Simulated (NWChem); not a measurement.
|  | SMILES | formula | geometry optimised at |
|---|---|---|---|
| A | [Br][SbH][Br] | SbHBr2 | PBE0/def2-SVP |
| B | [OH][Ca][Br] | CaHOBr | PBE0/def2-SVP |
| C | [Te](Br)O | HTeOBr | PBE0/def2-SVP |
| D | [Br][BiH][Br] | BiHBr2 | PBE0/def2-SVP |

Question: Rank by static isotropic polarisability, lowest first, as NWChem gives it at PBE/def2-SVPD; def2 core potentials past Kr. Flexible species stand in one conformer each, which need not be the lowest.

Answer: B (60.4 bohr³), C (71.3 bohr³), A (91.7 bohr³), D (97.3 bohr³)
